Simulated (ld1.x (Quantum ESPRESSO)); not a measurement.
# Tc (Z = 43): TM pseudisation with LDA (PZ), fully relativistic reference atom.

ld1.x (Quantum ESPRESSO) 7.5 was run on this input:

```
&input
   title='Tc', zed=43., rel=2, dft='PZ', iswitch=3,
   config='[Kr] 4d5 5s1 5p0', rel_dist='average',
   nld=5, rlderiv=2.50, eminld=-8.0, emaxld=5.0, deld=0.04
 /
 &inputp
   pseudotype=2, tm=.true., lloc=1,
   nlcc=.true., new_core_ps=.true.,
   file_pseudopw='Tc.UPF', file_wfcaegen='ae.wfc', file_wfcncgen='nc.wfc', file_beta='beta', file_chi='chi'
 /
3
4S  1  0   2.00   0.00  1.75  1.75  0.0
4D  3  2   5.00   0.00  2.30  2.30  0.0
4P  2  1   6.00   0.00  1.95  1.95  0.0
 &test
   configts(1)='4s2 4p6 4d5 5s1 5p0'
 /
```

Command:

```bash
ld1.x < Tc.in > Tc.out
```

Output (shortened: banner, matrices, multipoles, cross overlaps and the repeated all-electron block are left out):

```
Program LD1 v.7.5
     --------------------------- All-electron run ----------------------------

     Tc
     dirac relativistic calculation

     atomic number is 43.00
     dft =PZ   lsd =0 sic =0 latt =0  beta=0.20 tr2=1.0E-14
     Exchange-correlation= PZ
                           (   1   1   0   0   0   0   0)
     mesh =1231 r(mesh) = 100.86670 a.u. xmin = -7.00 dx = 0.01250
     1 Ry =  13.60569312 eV, c = 137.03599908

     n l j   nl                  e(Ry)          e(Ha)          e(eV)
     Spin orbit split results
     1 0 0.5 1S 1( 2.00)     -1531.5400      -765.7700    -20837.6634
     2 0 0.5 2S 1( 2.00)      -218.9949      -109.4974     -2979.5767
     2 1 0.5 2P 1( 2.00)      -202.1213      -101.0607     -2750.0005
     2 1 1.5 2P 1( 4.00)      -193.4441       -96.7220     -2631.9409
     3 0 0.5 3S 1( 2.00)       -38.5684       -19.2842      -524.7501
     3 1 0.5 3P 1( 2.00)       -32.0790       -16.0395      -436.4566
     3 1 1.5 3P 1( 4.00)       -30.6267       -15.3134      -416.6981
     4 0 0.5 4S 1( 2.00)        -5.9524        -2.9762       -80.9866
     4 1 0.5 4P 1( 2.00)        -4.0478        -2.0239       -55.0726
     4 1 1.5 4P 1( 4.00)        -3.8276        -1.9138       -52.0775
     3 2 1.5 3D 1( 4.00)       -19.1008        -9.5504      -259.8797
     3 2 2.5 3D 1( 6.00)       -18.8214        -9.4107      -256.0777
     4 2 1.5 4D 1( 2.00)        -1.0646        -0.5323       -14.4844
     4 2 2.5 4D 1( 3.00)        -1.0427        -0.5214       -14.1868
     5 0 0.5 5S 1( 1.00)        -0.8618        -0.4309       -11.7250
     5 1 0.5 5P 1( 0.00)        -0.5331        -0.2665        -7.2528
     5 1 1.5 5P 1( 0.00)        -0.5151        -0.2576        -7.0087
     Averaged results
     1 0     1S 1( 2.00)     -1531.5400      -765.7700    -20837.6634
     2 0     2S 1( 2.00)      -218.9949      -109.4974     -2979.5767
     2 1     2P 1( 6.00)      -196.3365       -98.1682     -2671.2941
     3 0     3S 1( 2.00)       -38.5684       -19.2842      -524.7501
     3 1     3P 1( 6.00)       -31.1108       -15.5554      -423.2843
     4 0     4S 1( 2.00)        -5.9524        -2.9762       -80.9866
     4 1     4P 1( 6.00)        -3.9010        -1.9505       -53.0759
     3 2     3D 1(10.00)       -18.9331        -9.4666      -257.5985
     4 2     4D 1( 5.00)        -1.0515        -0.5257       -14.3058
     5 0     5S 1( 1.00)        -0.8618        -0.4309       -11.7250
     5 1     5P 1( 0.00)        -0.5211        -0.2606        -7.0901

     final scf error:  2.1E-15 reached in  24 iterations

     Etot =   -8563.250106 Ry,   -4281.625053 Ha, -116508.953077 eV

     Ekin =    8892.721053 Ry,    4446.360526 Ha,  120991.633670 eV
     Encl =  -20678.531654 Ry,  -10339.265827 Ha, -281345.755922 eV
     Eh   =    3470.294140 Ry,    1735.147070 Ha,   47215.757110 eV
     Exc  =    -247.733644 Ry,    -123.866822 Ha,   -3370.587935 eV

     normalization and overlap integrals

     s(1S/1S) =  1.000000  <r> =   0.0343  <r2> =    0.0016  r(max) =   0.0224
     s(2S/2S) =  1.000000  <r> =   0.1494  <r2> =    0.0264  r(max) =   0.1257
     s(2P/2P) =  1.000000  <r> =   0.1272  <r2> =    0.0199  r(max) =   0.0979
     s(2P/2P) =  1.000000  <r> =   0.1318  <r2> =    0.0212  r(max) =   0.1017
     s(3S/3S) =  1.000000  <r> =   0.4160  <r2> =    0.1983  r(max) =   0.3730
     s(3P/3P) =  1.000000  <r> =   0.4096  <r2> =    0.1954  r(max) =   0.3593
     s(3P/3P) =  1.000000  <r> =   0.4202  <r2> =    0.2055  r(max) =   0.3684
     s(4S/4S) =  1.000000  <r> =   1.0567  <r2> =    1.2667  r(max) =   0.9525
     s(4P/4P) =  1.000000  <r> =   1.1508  <r2> =    1.5191  r(max) =   1.0013
     s(4P/4P) =  1.000000  <r> =   1.1816  <r2> =    1.6020  r(max) =   1.0266
     s(3D/3D) =  1.000000  <r> =   0.3973  <r2> =    0.1895  r(max) =   0.3092
     s(3D/3D) =  1.000000  <r> =   0.4008  <r2> =    0.1927  r(max) =   0.3131
     s(4D/4D) =  1.000000  <r> =   1.6643  <r2> =    3.3543  r(max) =   1.2697
     s(4D/4D) =  1.000000  <r> =   1.6833  <r2> =    3.4328  r(max) =   1.2697
     s(5S/5S) =  1.000000  <r> =   3.0059  <r2> =   10.2171  r(max) =   2.6216
     s(5P/5P) =  1.000000  <r> =   3.7053  <r2> =   15.6077  r(max) =   3.1623
     s(5P/5P) =  1.000000  <r> =   3.7951  <r2> =   16.3621  r(max) =   3.2424

     ------------------------ End of All-electron run ------------------------

     --------------------- Generating NC pseudopotential ---------------------

      Generating local pot.: lloc=1, j= 0.50, matching radius rcloc =   1.9500

      Generating local pot.: lloc=1, j= 1.50, matching radius rcloc =   1.9500

      Computing core charge for nlcc:

       r > 0.70 : true rho core
      Core charge pseudized with two Bessel functions
      Integrated core pseudo-charge :  16.74

     Fully relativistic calculation: |psi|^2

     Wfc 4S LC norm =  0.99967693 SC norm =  0.00032304 missing  0.00000003

     Wfc 4D LC norm =  0.99985906 SC norm =  0.00014089 missing  0.00000005

     Wfc 4D LC norm =  0.99986189 SC norm =  0.00013542 missing  0.00000268

      Wfc   4S  rcut= 1.757  Using Troullier-Martins method

      Wfc   4D  rcut= 2.314  Using Troullier-Martins method

      Wfc   4D  rcut= 2.314  Using Troullier-Martins method

     ------------------- End of pseudopotential generation -------------------

     Computing logarithmic derivative in   2.50946

       Warning: n=1, l=0 expected 0 nodes, found 1
       Setting wfc to zero for this iteration
       (This warning will only be printed once per wavefunction)

     Computing logarithmic derivative in   2.50946
     Computing the partial wave expansion
     R is outside the sphere for l=    0 j= 0.50
       no projector for channel:   1
       no projector for channel:   1
     R is outside the sphere for l=    2 j= 1.50
     R is outside the sphere for l=    2 j= 2.50

     ---------------------- Testing the pseudopotential ----------------------

     Tc
     dirac relativistic calculation

     atomic number is 43.00   valence charge is 15.00
     dft =PZ   lsd =0 sic =0 latt =0  beta=0.20 tr2=1.0E-14
     mesh =1231 r(mesh) = 100.86670 xmin = -7.00 dx = 0.01250

     n l  j  nl             e AE (Ry)       e PS (Ry)    De AE-PS (Ry)
     1 0 0.5 4S   1( 2.00)       -5.95240       -5.95240       -0.00000
     2 1 0.5 4P   1( 2.00)       -4.04776       -3.89937       -0.14839  !
     2 1 1.5 4P   1( 4.00)       -3.82763       -3.89937        0.07174  !
     3 2 1.5 4D   1( 2.00)       -1.06458       -1.06458       -0.00000
     3 2 2.5 4D   1( 3.00)       -1.04271       -1.04271        0.00000
     2 0 0.5 5S   1( 1.00)       -0.86177       -0.93602        0.07424  !
     3 1 0.5 5P   1( 0.00)       -0.53307       -0.53650        0.00343
     3 1 1.5 5P   1( 0.00)       -0.51513       -0.53650        0.02137  !

     eps = 4.3E-15  iter = 18

     Etot =   -8563.250106 Ry,   -4281.625053 Ha, -116508.953077 eV
     Etotps =  -224.208151 Ry,    -112.104075 Ha,   -3050.507295 eV

     Ekin =      51.950177 Ry,      25.975088 Ha,     706.818161 eV
     Encl =    -320.367864 Ry,    -160.183932 Ha,   -4358.826851 eV
     Ehrt =     125.268993 Ry,      62.634497 Ha,    1704.371478 eV
     Ecxc =     -82.393912 Ry,     -41.196956 Ha,   -1121.026278 eV
     (Ecc =     -61.468974 Ry,     -30.734487 Ha,    -836.328000 eV)
     Epseu=       1.334456 Ry,       0.667228 Ha,      18.156195 eV

     ---------------------- End of pseudopotential test ----------------------
```

A Bessel basis up to 400 Ry misses an occupied level by 3.07 Ry, so cutoffs and ghosts were not judged. The potential misses its own reference levels by up to 2.0 eV, so it is not fit for use. ld1.x takes every shell without a wave as core, so the model core holds the 5s electrons as well and exchange and correlation see them twice. This cancels in the reference configuration, but the file is broken for other ones, and its errors say nothing about a proper core correction.

Generation and configuration tests took about 2.5 s on one core of a shared server CPU.

Transferability test of the new file with ld1.x, input:

```
&input
   title='Tc', zed=43., rel=2, dft='PZ', iswitch=2,
   config='[Kr] 4d5 5s1 5p0', rel_dist='average'
 /
 &test
   file_pseudo='Tc.UPF', nconf=8,
   configts(1)='4s2 4p6 4d5 5s1 5p0',
   configts(2)='4s2 4p6 4d5 5s2 5p0',
   configts(3)='4s2 4p6 4d5 5s0 5p0',
   configts(4)='4s2 4p6 4d4 5s0 5p0',
   configts(5)='4s2 4p6 4d3 5s0 5p0',
   configts(6)='4s2 4p5 4d5 5s2 5p0',
   configts(7)='4s2 4p6 4d4 5s2 5p1',
   configts(8)='4s2 4p6 4d4 5s2 5p0'
 /
```

```bash
ld1.x < Tc.test.in > Tc.test.out
```

Pseudopotential blocks of its output, shortened (energy terms left out; the distinct warnings before each block abridged to one line each):

```
     Warning: n=1, l=0 expected 0 nodes, found 1
     ---------------------- Testing the pseudopotential ----------------------

     n l  j  nl             e AE (Ry)       e PS (Ry)    De AE-PS (Ry)
     1 0 0.5 4S   1( 2.00)       -5.95240       -5.95240       -0.00000
     2 1 0.5 4P   1( 2.00)       -4.04776       -3.89937       -0.14839  !
     2 1 1.5 4P   1( 4.00)       -3.82763       -3.89937        0.07174  !
     3 2 1.5 4D   1( 2.00)       -1.06458       -1.06458       -0.00000
     3 2 2.5 4D   1( 3.00)       -1.04271       -1.04271        0.00000
     2 0 0.5 5S   1( 1.00)       -0.86177       -0.93602        0.07424  !
     3 1 0.5 5P   1( 0.00)       -0.53307       -0.53650        0.00343
     3 1 1.5 5P   1( 0.00)       -0.51513       -0.53650        0.02137  !

     eps = 4.3E-15  iter = 18

     Etot =   -8563.250106 Ry,   -4281.625053 Ha, -116508.953077 eV
     Etotps =  -224.208151 Ry,    -112.104075 Ha,   -3050.507295 eV

     ---------------------- End of pseudopotential test ----------------------

          ---------------------- Testing the pseudopotential ----------------------

     n l  j  nl             e AE (Ry)       e PS (Ry)    De AE-PS (Ry)
     1 0 0.5 4S   1( 2.00)       -5.39118       -5.34546       -0.04571  !
     2 1 0.5 4P   1( 2.00)       -3.48606       -3.29636       -0.18970  !
     2 1 1.5 4P   1( 4.00)       -3.26580       -3.29636        0.03056  !
     3 2 1.5 4D   1( 2.00)       -0.51340       -0.47922       -0.03418  !
     3 2 2.5 4D   1( 3.00)       -0.49223       -0.45824       -0.03399  !
     2 0 0.5 5S   1( 2.00)       -0.38703       -0.41884        0.03181  !
     3 1 0.5 5P   1( 0.00)       -0.11951       -0.09916       -0.02035  !
     3 1 1.5 5P   1( 0.00)       -0.10882       -0.09916       -0.00966  !

     eps = 6.8E-15  iter = 19

     Etot =   -8563.869835 Ry,   -4281.934918 Ha, -116517.384921 eV
     Etotps =  -224.879819 Ry,    -112.439910 Ha,   -3059.645809 eV
     dEtot_ae =      -0.619729 Ry
     dEtot_ps =      -0.671668 Ry,   Delta E=       0.051939 Ry

     ---------------------- End of pseudopotential test ----------------------

          ---------------------- Testing the pseudopotential ----------------------

     n l  j  nl             e AE (Ry)       e PS (Ry)    De AE-PS (Ry)
     1 0 0.5 4S   1( 2.00)       -6.59151       -6.65258        0.06107  !
     2 1 0.5 4P   1( 2.00)       -4.68650       -4.59177       -0.09473  !
     2 1 1.5 4P   1( 4.00)       -4.46621       -4.59177        0.12557  !
     3 2 1.5 4D   1( 2.00)       -1.68462       -1.72862        0.04400  !
     3 2 2.5 4D   1( 3.00)       -1.66180       -1.70562        0.04382  !
     2 0 0.5 5S   1( 0.00)       -1.37634       -1.51346        0.13712  !
     3 1 0.5 5P   1( 0.00)       -0.99045       -1.04308        0.05263  !
     3 1 1.5 5P   1( 0.00)       -0.96516       -1.04308        0.07792  !

     eps = 2.2E-15  iter = 20

     Etot =   -8562.132736 Ry,   -4281.066368 Ha, -116493.750488 eV
     Etotps =  -222.987806 Ry,    -111.493903 Ha,   -3033.903658 eV
     dEtot_ae =       1.117370 Ry
     dEtot_ps =       1.220345 Ry,   Delta E=      -0.102975 Ry

     ---------------------- End of pseudopotential test ----------------------

          ---------------------- Testing the pseudopotential ----------------------

     n l  j  nl             e AE (Ry)       e PS (Ry)    De AE-PS (Ry)
     1 0 0.5 4S   1( 2.00)       -7.62109       -7.68307        0.06197  !
     2 1 0.5 4P   1( 2.00)       -5.70066       -5.60545       -0.09521  !
     2 1 1.5 4P   1( 4.00)       -5.47536       -5.60545        0.13009  !
     3 2 1.5 4D   1( 1.60)       -2.61412       -2.66288        0.04875  !
     3 2 2.5 4D   1( 2.40)       -2.58836       -2.63715        0.04879  !
     2 0 0.5 5S   1( 0.00)       -2.05924       -2.25126        0.19202  !
     3 1 0.5 5P   1( 0.00)       -1.60182       -1.68479        0.08297  !
     3 1 1.5 5P   1( 0.00)       -1.56682       -1.68479        0.11797  !

     eps = 7.7E-15  iter = 18

     Etot =   -8560.006814 Ry,   -4280.003407 Ha, -116464.825840 eV
     Etotps =  -220.814944 Ry,    -110.407472 Ha,   -3004.340369 eV
     dEtot_ae =       3.243292 Ry
     dEtot_ps =       3.393206 Ry,   Delta E=      -0.149914 Ry

     ---------------------- End of pseudopotential test ----------------------

          ---------------------- Testing the pseudopotential ----------------------

     n l  j  nl             e AE (Ry)       e PS (Ry)    De AE-PS (Ry)
     1 0 0.5 4S   1( 2.00)       -8.75777       -8.81315        0.05538  !
     2 1 0.5 4P   1( 2.00)       -6.81749       -6.71390       -0.10360  !
     2 1 1.5 4P   1( 4.00)       -6.58569       -6.71390        0.12821  !
     3 2 1.5 4D   1( 1.20)       -3.64070       -3.68663        0.04593  !
     3 2 2.5 4D   1( 1.80)       -3.61190       -3.65817        0.04627  !
     2 0 0.5 5S   1( 0.00)       -2.80774       -3.06217        0.25443  !
     3 1 0.5 5P   1( 0.00)       -2.28467       -2.40025        0.11557  !
     3 1 1.5 5P   1( 0.00)       -2.23989       -2.40025        0.16036  !

     eps = 1.6E-16  iter = 14

     Etot =   -8556.903180 Ry,   -4278.451590 Ha, -116422.598750 eV
     Etotps =  -217.663199 Ry,    -108.831600 Ha,   -2961.458691 eV
     dEtot_ae =       6.346926 Ry
     dEtot_ps =       6.544952 Ry,   Delta E=      -0.198026 Ry

     ---------------------- End of pseudopotential test ----------------------

          ---------------------- Testing the pseudopotential ----------------------

     n l  j  nl             e AE (Ry)       e PS (Ry)    De AE-PS (Ry)
     1 0 0.5 4S   1( 2.00)       -6.35595       -6.30812       -0.04783  !
     2 1 0.5 4P   1( 1.67)       -4.42825       -4.22859       -0.19966  !
     2 1 1.5 4P   1( 3.33)       -4.20052       -4.22859        0.02807  !
     3 2 1.5 4D   1( 2.00)       -1.34523       -1.30109       -0.04414  !
     3 2 2.5 4D   1( 3.00)       -1.32015       -1.27646       -0.04369  !
     2 0 0.5 5S   1( 2.00)       -0.96447       -1.03666        0.07219  !
     3 1 0.5 5P   1( 0.00)       -0.60307       -0.59231       -0.01076  !
     3 1 1.5 5P   1( 0.00)       -0.58181       -0.59231        0.01050  !

     eps = 1.1E-15  iter = 21

     Etot =   -8560.075657 Ry,   -4280.037829 Ha, -116465.762503 eV
     Etotps =  -221.130435 Ry,    -110.565218 Ha,   -3008.632845 eV
     dEtot_ae =       3.174449 Ry
     dEtot_ps =       3.077715 Ry,   Delta E=       0.096733 Ry

     ---------------------- End of pseudopotential test ----------------------

          ---------------------- Testing the pseudopotential ----------------------

     n l  j  nl             e AE (Ry)       e PS (Ry)    De AE-PS (Ry)
     1 0 0.5 4S   1( 2.00)       -5.74736       -5.67325       -0.07411  !
     2 1 0.5 4P   1( 2.00)       -3.83108       -3.61635       -0.21473  !
     2 1 1.5 4P   1( 4.00)       -3.60721       -3.61635        0.00915  !
     3 2 1.5 4D   1( 1.60)       -0.79373       -0.74405       -0.04967  !
     3 2 2.5 4D   1( 2.40)       -0.77017       -0.72093       -0.04924  !
     2 0 0.5 5S   1( 2.00)       -0.51606       -0.55864        0.04259  !
     3 1 0.5 5P   1( 0.33)       -0.20427       -0.18138       -0.02289  !
     3 1 1.5 5P   1( 0.67)       -0.18941       -0.18138       -0.00802  !

     eps = 4.6E-15  iter = 20

     Etot =   -8563.385005 Ry,   -4281.692502 Ha, -116510.788467 eV
     Etotps =  -224.423091 Ry,    -112.211545 Ha,   -3053.431700 eV
     dEtot_ae =      -0.134899 Ry
     dEtot_ps =      -0.214940 Ry,   Delta E=       0.080041 Ry

     ---------------------- End of pseudopotential test ----------------------

          ---------------------- Testing the pseudopotential ----------------------

     n l  j  nl             e AE (Ry)       e PS (Ry)    De AE-PS (Ry)
     1 0 0.5 4S   1( 2.00)       -6.23101       -6.16958       -0.06143  !
     2 1 0.5 4P   1( 2.00)       -4.31471       -4.11272       -0.20200  !
     2 1 1.5 4P   1( 4.00)       -4.09082       -4.11272        0.02190  !
     3 2 1.5 4D   1( 1.60)       -1.27281       -1.23536       -0.03745  !
     3 2 2.5 4D   1( 2.40)       -1.24895       -1.21192       -0.03703  !
     2 0 0.5 5S   1( 2.00)       -0.95012       -1.01384        0.06372  !
     3 1 0.5 5P   1( 0.00)       -0.59562       -0.58410       -0.01151  !
     3 1 1.5 5P   1( 0.00)       -0.57497       -0.58410        0.00913  !

     eps = 7.6E-15  iter = 20

     Etot =   -8563.002567 Ry,   -4281.501284 Ha, -116505.585144 eV
     Etotps =  -224.047472 Ry,    -112.023736 Ha,   -3048.321146 eV
     dEtot_ae =       0.247538 Ry
     dEtot_ps =       0.160679 Ry,   Delta E=       0.086860 Ry

     ---------------------- End of pseudopotential test ----------------------
```
